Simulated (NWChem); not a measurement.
|  | SMILES | formula | geometry optimised at |
|---|---|---|---|
| A | O[Si](F)(F)I | SiHOIF2 | PBE0/def2-SVP |
| B | O[SiH](F)F | SiH2OF2 | PBE0/def2-SVP |
| C | O[Si](F)(F)Br | SiHOBrF2 | PBE0/def2-SVP |
| D | [Cl][Be][CH3] | CH3BeCl | PBE0/def2-SVP |

Q: Rank by lowest singlet excitation energy, lowest first, as NWChem gives it at B3LYP/def2-SVPD, TDA; def2 core potentials past Kr. Flexible species stand in one conformer each, which need not be the lowest.

A: A (5.83 eV), C (7.11 eV), D (7.50 eV), B (8.58 eV)
